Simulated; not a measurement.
Reaction (ligand exchange at the Si–N bond): `C[SiH2]N[SiH2]F` + `N[SiH2][SiH3]` → `F[SiH2]N[SiH2][SiH3]` + `C[SiH2]N`

Program: an electronic-structure code. Geometries: PBE0-D4/def2-TZVP. ΔE: electronic, gas phase. CCSD(T)/CBS adds triple-zeta CCSD(T) − MP2 to the extrapolated MP2 energy (def2 sets, frozen cores). This one scheme is used for every species. DFT in def2-TZVPP. Each species was taken in one conformer, which may not be the lowest.

| level | ΔE (kcal/mol) |
| --- | --- |
| r2SCAN-D4 | 0.7 |
| PBE0-D4 | 0.7 |

Task: What does CCSD(T)/CBS give? (An estimate is asked.)

Result: The calculation gave: +0.6 kcal/mol. The listed levels differ from it by 0.1, 0.1 kcal/mol.

Largest T1 diagnostic among the species: 0.012.

CCSD(T)/CBS has its own doubt, a few kJ/mol and more with outer-core shells, so smaller differences from it don't rank the levels.

Wall-clock times of runs on species here: CCSD(T)/def2-TZVPP single point (4 runs), 6.5 s to 4.8 min each. They ran on 2 to 4 threads of Arm Neoverse V1 or Arm Neoverse V2 (where recorded), plus one NVIDIA H100 GPU for one of the runs. Some shared hosts and GPUs; development build.
